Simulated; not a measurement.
Values are calculated unless marked as measured or tabulated.
How relativity changes the ionisation of the neptunium ion Np2+ ([Rn] 5f5) to Np3+ ([Rn] 5f4). Spin-unpolarised spherical Kohn-Sham, PBE, point nucleus unless stated (finite: rms radius 5.7436 fm), a radial shooting solver on a logarithmic mesh with Libxc functionals. A level marked "c x" has the speed of light scaled by that factor and shares open shells by 2j + 1; other Dirac levels either fill j = l - 1/2 first or share by 2j + 1.

\begin{tabular}{lrrrrr}
level & E(Np2+) (hartree) & E(Np3+) (hartree) & IE (eV) & HOMO & <r> HOMO (bohr) \\ \hline
non-rel. & -26335.2219 & -26334.2618 & 26.126 & 5f & 1.297 \\
scalar-rel. & -28766.7069 & -28765.9508 & 20.575 & 5f & 1.456 \\
scalar-rel., finite nucleus & -28747.6811 & -28746.9247 & 20.583 & 5f & 1.455 \\
Dirac, 2j+1 shares & -28878.7894 & -28878.0413 & 20.355 & 5f7/2 & 1.487 \\
Dirac, low j first & -28878.8832 & -28878.1253 & 20.625 & 5f5/2 & 1.448 \\
Dirac, 2j+1 shares, finite nucleus & -28859.3736 & -28858.6253 & 20.364 & 5f7/2 & 1.486 \\
Dirac, c x 2 & -26852.2865 & -26851.3815 & 24.625 & 5f7/2 & 1.334 \\
Dirac, c x 3 & -26557.9583 & -26557.0229 & 25.456 & 5f7/2 & 1.313 \\
\end{tabular}

NIST Atomic Spectra Database: 19.7 eV (semi-empirical). The relativistic part of the total energy of Np2+ is -2524 hartree (Dirac, 2j+1 shares, finite nucleus), 9.6 % of the non-relativistic value. Spin polarisation and multiplet splitting of open shells are left out at every level.

Beside tabulated values, note that relativity, absent from the non-relativistic runs, is large for the heavy elements, and spin-unpolarised runs miss the spin-polarisation part of the exchange energy of open shells, and scalar-relativistic runs lack spin-orbit coupling.

Time and hardware: 16 timed runs behind this needed 0.15 to 0.24 s of wall time each (median 0.21 s), on one thread (processor not recorded).
